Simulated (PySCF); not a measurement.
# Telling isomers of C7H12O apart by NMR

[PySCF 2.14: coordinates at the GFN2-xTB level; shieldings: GIAO PBE0/pcSseg-1; fast rotation and ring inversion assumed for equivalent nuclei; no solvent model; non-relativistic Hamiltonian; one conformer]

Referencing at the same level of theory: ¹H (σref 31.72), ¹³C (σref 186.93) vs TMS. Where no couplings were computed, multiplicities follow the n + 1 count of equivalent neighbours, and m marks all less simple cases (inequivalent or close neighbours, rings, F or P nearby). Shifts are as computed. Against solution values, carbons near 30 ppm lie about +3 ppm off and those near 130 ppm about +5 ppm. Of 1211 compounds with measured shifts, 218 miss one by over three times the rms of a fit or turn the order of signals round; such compounds aren't used in these exercises.

(1) Tabulate the signals of `CCC1=CCCCO1`, `C[C@@H](C=O)C1CCC1`, `CO[C@H]1C=CCCC1` and their relative energies.

(2) What is the quickest way to tell C[C@@H](C=O)C1CCC1 from CO[C@H]1C=CCCC1?

(3) What is the quickest way to tell CCC1=CCCCO1 from CO[C@H]1C=CCCC1?

(4) What is the quickest way to tell CCC1=CCCCO1 from C[C@@H](C=O)C1CCC1?

## Answers

(1) 
| SMILES | carbon types | δC | δH | E rel. (kcal/mol) |
| --- | --- | --- | --- | --- |
| CCC1=CCCCO1 | 1×C 1×CH 4×CH2 1×CH3 | 165.5, 99.4, 68.9, 33.9, 25.7, 25.1, 16.4 | 4.74 (t, 1H), 4.13 (m, 2H), 2.11 (m, 2H), 2.03 (q, 2H), 1.64 (m, 2H), 1.11 (t, 3H) | 0.0 |
| C[C@@H](C=O)C1CCC1 | 3×CH 3×CH2 1×CH3 | 209.2, 60.1, 35.1, 27.1, 25.6, 16.7, 13.1 | 9.54 (d, 1H), 2.27 (m, 1H), 2.22 (m, 1H), 2.04 (m, 1H), 1.92 (m, 1H), 1.90 (m, 1H), 1.89 (m, 1H), 1.86 (m, 1H), 1.81 (m, 1H), 1.01 (d, 3H) | 13.1 |
| CO[C@H]1C=CCCC1 | 3×CH 3×CH2 1×CH3 | 140.4, 135.2, 81.4, 58.4, 30.4, 29.5, 24.4 | 6.03 (m, 1H), 5.97 (m, 1H), 3.91 (m, 1H), 3.57 (s, 3H), 2.24 (m, 1H), 2.19 (m, 1H), 2.02 (m, 1H), 1.81 (m, 1H), 1.50 (m, 1H), 1.17 (m, 1H) | 10.4 |

Energies are electronic energies at PBE0/pcSseg-1 on these geometries, without zero-point or thermal terms, each for the one conformer computed, which needn't be the lowest.

(2) Both give the same number of carbon signals, with the same numbers of each carbon type, so the positions decide. The first has an aldehyde carbonyl carbon (CH) at 209.2 ppm, the second an alkene CH at 140.4 ppm. In the proton spectra the most deshielded non-exchanging signals are 9.54 (d, 1H) and 6.03 (m, 1H).

(3) Both give the same number of carbon signals, but DEPT or the intensities differ. The first has an alkene carbon bearing oxygen (C) at 165.5 ppm, the second a methyl carbon bonded to O (CH3) at 58.4 ppm. Their most deshielded carbons lie at 165.5 and 140.4 ppm. In the proton spectra the most deshielded non-exchanging signals are 4.74 (t, 1H) and 6.03 (m, 1H).

(4) Both give the same number of carbon signals, but DEPT or the intensities differ. The first has an alkene carbon bearing oxygen (C) at 165.5 ppm, the second an aldehyde carbonyl carbon (CH) at 209.2 ppm. In the proton spectra the most deshielded non-exchanging signals are 4.74 (t, 1H) and 9.54 (d, 1H).

Run times: 3 timed runs behind this (PBE0/pcSseg-1 NMR shielding; inputs of 20 atoms) needed 30 to 53 s of wall time each, on one thread (processor not recorded).
